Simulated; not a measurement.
Species: Yb3+. Configuration: [Xe] 4f13. All-electron calculation, scalar-relativistic Kohn-Sham, TASK exchange with Perdew-Wang LDA correlation, spin-polarised, spherical densities, finite nucleus; open shells are filled with parallel spins first (spin-orbit coupling, left out, can overturn this in heavy ions); meta-GGA in the generalised Kohn-Sham scheme; Fermi nuclear charge, rms radius 5.3108 fm. Program: a radial shooting solver on a logarithmic mesh with Libxc functionals.

Local quantities along the radius. ELF = 1/(1 + alpha^2) is the electron localisation function; alpha = (tau - tau_W)/tau_unif compares the Pauli kinetic energy density with that of the uniform gas (summed over spins); 4 pi r^2 rho is in e/bohr; r v_xc is r times the local exchange-correlation potential of spin up (hartree bohr, multiplicative part alone). tau is taken from the large components.

| r (bohr) | ELF | alpha | 4 pi r^2 rho | r v_xc |
|---|---|---|---|---|
| 0.001105 | 0.999 | 0.02395 | 7.052 | -0.2381 |
| 0.001486 | 0.999 | 0.02548 | 11.12 | -0.2486 |
| 0.001982 | 0.999 | 0.02803 | 17.02 | -0.2683 |
| 0.002644 | 0.999 | 0.03219 | 25.43 | -0.2959 |
| 0.003555 | 0.998 | 0.03927 | 37.20 | -0.3304 |
| 0.004741 | 0.997 | 0.05108 | 51.65 | -0.3659 |
| 0.006323 | 0.995 | 0.07244 | 67.88 | -0.3987 |
| 0.008434 | 0.987 | 0.1144 | 83.08 | -0.4347 |
| 0.01134 | 0.958 | 0.2087 | 93.18 | -0.5342 |
| 0.01512 | 0.848 | 0.4242 | 94.05 | -0.7272 |
| 0.02017 | 0.561 | 0.8849 | 87.74 | -0.6782 |
| 0.02712 | 0.336 | 1.405 | 84.19 | -0.6657 |
| 0.03617 | 0.424 | 1.166 | 95.66 | -0.8373 |
| 0.04824 | 0.672 | 0.6991 | 118.1 | -0.9860 |
| 0.06434 | 0.733 | 0.6029 | 126.3 | -1.129 |
| 0.08651 | 0.497 | 1.007 | 107.6 | -1.137 |
| 0.1154 | 0.353 | 1.355 | 97.06 | -1.188 |
| 0.1539 | 0.629 | 0.7686 | 112.3 | -1.438 |
| 0.2069 | 0.706 | 0.6447 | 101.4 | -1.575 |
| 0.276 | 0.312 | 1.485 | 61.83 | -1.260 |
| 0.3681 | 0.422 | 1.170 | 58.14 | -1.553 |
| 0.4909 | 0.712 | 0.6361 | 64.29 | -1.789 |
| 0.66 | 0.557 | 0.8922 | 41.13 | -1.744 |
| 0.8803 | 0.342 | 1.387 | 21.15 | -1.489 |
| 1.174 | 0.507 | 0.9852 | 13.23 | -1.534 |
| 1.579 | 0.596 | 0.8236 | 6.590 | -1.481 |
| 2.105 | 0.329 | 1.430 | 1.824 | -0.6588 |
| 2.808 | 0.034 | 5.352 | 0.2272 | 0.2243 |
| 3.745 | 0.001 | 43.50 | 0.01186 | -0.1856 |
| 5.035 | 0.000 | 842.2 | 0.0002012 | -0.05947 |

On this mesh the ELF has minima near r = 0.027, 0.12, 0.32, 0.88 bohr, which separate the shells, and maxima near 0.056 (0.74), 0.18 (0.72), 0.49 (0.71), 1.6 (0.60).

The calculation behind this needed 0.37 s on one thread of Arm Neoverse N1. The host was shared with other jobs.
